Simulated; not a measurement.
## Molecular dynamics of Si$_{16}$F

Input file:

```yaml
crystal:
  lattice:
    - [0.0, 5.43, 5.43]
    - [5.43, 0.0, 5.43]
    - [5.43, 5.43, 0.0]
  atoms:
    - { symbol: Si, position: [-0.01186773, 0.00713142, 0.00245707] }
    - { symbol: Si, position: [0.11079072, 0.12465236, 0.13933919] }
    - { symbol: Si, position: [-0.00260152, -0.02104159, 0.51194337] }
    - { symbol: Si, position: [0.110814, 0.12469884, 0.62539841] }
    - { symbol: Si, position: [-0.01717445, 0.50484876, 0.01476505] }
    - { symbol: Si, position: [0.11071689, 0.63448159, 0.12746642] }
    - { symbol: Si, position: [-0.01724122, 0.50491071, 0.49769367] }
    - { symbol: Si, position: [0.12757242, 0.58864535, 0.64196858] }
    - { symbol: Si, position: [0.48791265, 0.00679563, 0.00264326] }
    - { symbol: Si, position: [0.61362893, 0.12977466, 0.12839484] }
    - { symbol: Si, position: [0.48793104, 0.00676363, 0.50282702] }
    - { symbol: Si, position: [0.62484409, 0.1245252, 0.62539724] }
    - { symbol: Si, position: [0.48821199, 0.50589273, 0.00301504] }
    - { symbol: Si, position: [0.61277499, 0.63427572, 0.12724785] }
    - { symbol: Si, position: [0.50042147, 0.50502405, 0.49737903] }
    - { symbol: Si, position: [0.61275141, 0.63430589, 0.62586005] }
    - { symbol: F, position: [0.22753673, 0.28710887, 0.7426698] }
magnetization:
  spin_polarized: true
basis:
  ecutwfc: 420.0
kpoints:
  mp_grid: { grid: [2, 2, 2] }
hamiltonian:
  xc: pbe
scf:
  occupations: { method: fermi_dirac, width: 0.05 }
  lower_state_search: "off"
md:
  timestep: 2
  n_steps: 100
  ensemble: nvt_langevin
  temperature: 1500.0
  initial_velocities: maxwell_boltzmann
  seed: 275286
  friction: 0.02
```

Launched with:

```bash
$ dft run input.yaml --threads 1 --pin off --max-ram 3072MiB --backend cpu --events-out ev --progress --plain --runs-dir out
```

It starts from a relaxed structure.

Output, in part (step lines):

```
md step     0: t =     0.00 fs  T =  1411.8 K  F+E_penalty+E_count = -10978.24531035 eV  E_kin = 3.102240 eV  (14 SCF iters)
md step     1: t =     2.00 fs  T =  1387.7 K  F+E_penalty+E_count = -10978.18878365 eV  E_kin = 3.049421 eV  (7 SCF iters)
md step     2: t =     4.00 fs  T =  1308.3 K  F+E_penalty+E_count = -10978.02786076 eV  E_kin = 2.874857 eV  (7 SCF iters)
md step     3: t =     6.00 fs  T =  1174.3 K  F+E_penalty+E_count = -10977.78564611 eV  E_kin = 2.580379 eV  (7 SCF iters)
md step     4: t =     8.00 fs  T =   939.1 K  F+E_penalty+E_count = -10977.49215532 eV  E_kin = 2.063633 eV  (7 SCF iters)
md step     5: t =    10.00 fs  T =   998.0 K  F+E_penalty+E_count = -10977.14576769 eV  E_kin = 2.193104 eV  (7 SCF iters)
md step     6: t =    12.00 fs  T =   869.8 K  F+E_penalty+E_count = -10976.77162271 eV  E_kin = 1.911409 eV  (8 SCF iters)
md step     7: t =    14.00 fs  T =   908.5 K  F+E_penalty+E_count = -10976.43141937 eV  E_kin = 1.996250 eV  (7 SCF iters)
[... lines left out ...]
md step   100: t =   200.00 fs  T =  1196.4 K  F+E_penalty+E_count = -10975.16375839 eV  E_kin = 2.628890 eV  (7 SCF iters)
```

The steps, from the saved trajectory:

```
time (fs)  T (K)  potential energy less start (eV)
      0.0   1412                             0.000
      6.0   1174                             0.460
     12.0    870                             1.474
     18.0    674                             2.239
     24.0   1030                             1.881
     30.0   1395                             1.566
     36.0   1307                             1.674
     42.0   1390                             2.125
     48.0   1050                             2.453
     54.0   1161                             2.491
     60.0   1239                             2.572
     66.0   1511                             2.839
     72.0   1770                             3.150
     78.0   1504                             3.149
     84.0   1468                             2.896
     90.0   1660                             2.859
     96.0   1245                             3.024
    102.0   1072                             3.128
    108.0   1511                             2.684
    114.0   1495                             2.327
    120.0   1082                             2.301
    126.0   1013                             2.536
    132.0   1200                             2.991
    138.0   1197                             3.542
    144.0   1279                             3.676
    150.0   1120                             3.657
    156.0   1334                             3.547
    162.0   1694                             3.145
    168.0   1730                             3.163
    174.0   1197                             3.518
    180.0   1463                             3.173
    186.0   1568                             2.776
    192.0   1456                             2.705
    198.0   1207                             3.002
```

The run went to its last step. The mean temperature of the second half is 11 % below the set value. A run of 0.2 ps of so small a system gives no equilibrium averages. Limits of this set-up: coarse k mesh.

Mean squared displacements from the first frame to the last, about the centre of mass: Si 0.14 Å², F 0.68 Å².

Last frame:

```xyz
17
Lattice="0.0000 5.4300 5.4300 5.4300 0.0000 5.4300 5.4300 5.4300 0.0000" Properties=species:S:1:pos:R:3
Si -0.457 0.224 -0.143
Si 0.867 1.265 1.426
Si 2.025 3.095 0.487
Si 3.574 4.564 1.366
Si 2.741 0.275 2.614
Si 4.020 1.854 3.812
Si 5.130 3.408 2.514
Si 6.528 4.633 3.973
Si -0.302 3.038 3.004
Si 1.138 3.996 4.234
Si 2.173 5.724 3.024
Si 3.353 7.301 4.229
Si 2.551 2.751 5.434
Si 3.996 4.244 6.822
Si 5.060 5.902 5.364
Si 6.429 7.257 7.102
F 4.888 6.266 2.439
```

Time of the run: 13 min on 1 thread of Arm Neoverse V2 (shared host), peak memory 0.66 GiB.
